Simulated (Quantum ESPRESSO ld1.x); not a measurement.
Th4+, 86 electrons, occupied as [Rn]. All-electron calculation, Dirac Kohn-Sham, HCTH/120, spin-unpolarised, spherical densities, point nucleus. Program: ld1.x of Quantum ESPRESSO 7.5.

Unscreened Slater integrals over Kohn-Sham orbitals (hartree). Large and small components are both included.

integral            value
F0(6p3/2,6p3/2)   0.48441
F2(6p3/2,6p3/2)   0.26726
F0(6p3/2,6p1/2)   0.50840
G2(6p3/2,6p1/2)   0.26709
F0(6p3/2,6s1/2)   0.52783
G1(6p3/2,6s1/2)   0.32025
F0(6p3/2,5d5/2)   0.58711
F2(6p3/2,5d5/2)   0.19944
G1(6p3/2,5d5/2)  0.059198
G3(6p3/2,5d5/2)  0.057180
F0(6p1/2,6p1/2)   0.53848
F0(6p1/2,6s1/2)   0.56341
G1(6p1/2,6s1/2)   0.38819
F0(6p1/2,5d5/2)   0.64196
G3(6p1/2,5d5/2)  0.085010
F0(6s1/2,6s1/2)   0.59356
F0(6s1/2,5d5/2)   0.69379
G2(6s1/2,5d5/2)   0.12942
F0(5d5/2,5d5/2)   0.95930
F2(5d5/2,5d5/2)   0.50892
F4(5d5/2,5d5/2)   0.34623

Run time: the calculation behind this took 0.88 s on one thread of Intel Xeon at 2.6 GHz. The host was shared, so the time is rough.
